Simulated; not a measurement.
Values are calculated unless marked as measured or tabulated.
All-electron atom: Bk2+ in [Rn] 5f8 6f1 (not the ground configuration). Level of theory: scalar-relativistic Kohn-Sham, LDA (Slater exchange, Perdew-Wang correlation), spin-polarised, spherical densities, finite nucleus; open shells are filled with parallel spins first (spin-orbit coupling, left out, can overturn this in heavy ions); Fermi nuclear charge, rms radius 5.82 fm (estimated from 0.836 A^(1/3) + 0.57 fm) (a radial shooting solver on a logarithmic mesh with Libxc functionals).

Normalised radial functions P(r) = r R(r), r in bohr:

r,6s down,6p down,6d up
0.001006,0.0811,0.0028,0.0000
0.00119,0.0892,0.0036,0.0000
0.001408,0.0977,0.0047,0.0000
0.001652,0.1061,0.0060,0.0000
0.001954,0.1148,0.0078,0.0001
0.002312,0.1231,0.0101,0.0001
0.002735,0.1308,0.0131,0.0001
0.003209,0.1369,0.0168,0.0002
0.003796,0.1414,0.0216,0.0004
0.004491,0.1430,0.0277,0.0005
0.005312,0.1409,0.0354,0.0008
0.006234,0.1342,0.0444,0.0013
0.007374,0.1213,0.0559,0.0020
0.008723,0.1010,0.0697,0.0030
0.01032,0.0724,0.0858,0.0046
0.01211,0.0373,0.1030,0.0068
0.01432,-0.0075,0.1224,0.0101
0.01695,-0.0584,0.1419,0.0150
0.02004,-0.1116,0.1592,0.0219
0.02371,-0.1608,0.1712,0.0314
0.02783,-0.1962,0.1739,0.0436
0.03292,-0.2116,0.1628,0.0599
0.03894,-0.1948,0.1328,0.0799
0.04606,-0.1388,0.0811,0.1027
0.05405,-0.0495,0.0121,0.1251
0.06394,0.0708,-0.0741,0.1455
0.07564,0.1929,-0.1597,0.1567
0.08948,0.2791,-0.2223,0.1514
0.105,0.2909,-0.2368,0.1244
0.1242,0.2042,-0.1855,0.0693
0.1469,0.0232,-0.0638,-0.0102
0.1738,-0.1990,0.1023,-0.1011
0.204,-0.3656,0.2512,-0.1767
0.2413,-0.4012,0.3312,-0.2170
0.2854,-0.2456,0.2799,-0.1934
0.3376,0.0625,0.0919,-0.0989
0.3962,0.3803,-0.1601,0.0404
0.4687,0.5780,-0.3957,0.1972
0.5544,0.5149,-0.4879,0.3099
0.6559,0.1830,-0.3718,0.3306
0.7759,-0.2980,-0.0702,0.2393
0.9105,-0.7277,0.2989,0.0632
1.077,-1.0044,0.6516,-0.1732
1.274,-1.0471,0.8727,-0.4087
1.507,-0.8965,0.9239,-0.5958
1.769,-0.6606,0.8334,-0.7011
2.092,-0.4084,0.6476,-0.7248
2.475,-0.2126,0.4352,-0.6667
2.928,-0.0916,0.2507,-0.5496
3.436,-0.0337,0.1268,-0.4130
4.064,-0.0093,0.0517,-0.2736
4.808,-0.0020,0.0170,-0.1590
5.687,-0.0003,0.0044,-0.0790
6.674,0.0000,0.0009,-0.0339
7.895,0.0000,0.0001,-0.0112
9.339,0.0000,0.0000,-0.0028
11.05,0.0000,0.0000,-0.0005
12.96,0.0000,0.0000,-0.0001
15.34,0.0000,0.0000,0.0000
18.14,0.0000,0.0000,0.0000

6s down: eigenvalue -75.480 eV, 5 radial nodes at r = 0.0140, 0.0581, 0.150, 0.327, 0.701 bohr, <r> = 1.32 bohr, 90 % of the charge inside 1.87 bohr. 6p down: eigenvalue -44.241 eV, 4 radial nodes at r = 0.0554, 0.157, 0.359, 0.801 bohr, <r> = 1.64 bohr, 90 % of the charge inside 2.36 bohr. 6d up (empty): eigenvalue -19.000 eV, 3 radial nodes at r = 0.144, 0.380, 0.954 bohr, <r> = 2.41 bohr, 90 % of the charge inside 3.59 bohr.

The calculation behind this took 0.31 s of wall time on one thread (processor not recorded).
